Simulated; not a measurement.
Sm II, 61 electrons, occupied as [Xe] 4f6 6s1 (the NIST ground configuration).

All-electron calculation, Dirac Kohn-Sham, exchange-only B88, spin-unpolarised, spherical densities, finite nucleus; open shells fill j = l - 1/2 first; Fermi nuclear charge, rms radius 5.0819 fm. Program: a radial shooting solver on a logarithmic mesh with Libxc functionals.

Energy parts (eV):
| part | energy |
|---|---|
| total | -283849.29 |
| kinetic | 307832.82 |
| electron-nucleus | -695272.43 |
| Hartree | 109952.59 |
| exchange | -6362.27 |

Orbitals (lengths in bohr, moments of r in powers of bohr; <r^-3> diverges for s and p1/2; r(max) is where P^2 peaks; r(90%) holds 90 % of the orbital's charge):
orbital	occ.	eigenvalue (eV)	<r^-3>	r(90%)	r(max)	<r^2>	small-component weight
1s1/2	2	-46636.58	-	0.0411	0.01449	0.0007049	5.31e-02
2s1/2	2	-7621.251	-	0.150	0.08231	0.01105	1.17e-02
2p1/2	2	-7225.056	-	0.133	0.06236	0.008047	1.17e-02
2p3/2	4	-6621.977	8891	0.142	0.06799	0.009289	1.09e-02
3s1/2	2	-1672.996	-	0.374	0.2339	0.07419	3.66e-03
3p1/2	2	-1502.335	-	0.367	0.2209	0.06934	3.60e-03
3p3/2	4	-1380.244	1856	0.385	0.2329	0.07655	3.38e-03
3d3/2	4	-1083.937	309.6	0.357	0.1857	0.06158	3.26e-03
3d5/2	6	-1057.416	277.4	0.362	0.1891	0.06360	3.19e-03
4s1/2	2	-336.0194	-	0.833	0.5397	0.3789	1.15e-03
4p1/2	2	-270.5912	-	0.864	0.5455	0.4008	1.08e-03
4p3/2	4	-243.7737	408.4	0.906	0.5711	0.4408	9.99e-04
4d3/2	4	-136.0720	57.24	1.00	0.5828	0.5139	8.39e-04
4d5/2	6	-131.2849	50.62	1.02	0.5912	0.5299	8.18e-04
4f5/2	6	-7.5532	6.227	1.79	0.6114	1.422	4.34e-04
4f7/2	0	-7.0170	5.984	1.83	0.6167	1.496	4.24e-04
5s1/2	2	-48.1726	-	2.04	1.261	2.245	2.40e-04
5p1/2	2	-30.7053	-	2.35	1.382	2.901	1.87e-04
5p3/2	4	-27.1823	52.78	2.50	1.460	3.269	1.67e-04
6s1/2	1	-7.8699	-	5.78	3.466	17.78	3.08e-05

The highest occupied level is 4f5/2 at -7.553 eV. Summed over all electrons, <r^2> = 59.54 bohr^2, which gives a Langevin (diamagnetic) susceptibility term of -47.2 x 10^-6 cm^3/mol.

Run time: the run behind this took 0.21 s on one thread (processor not recorded).
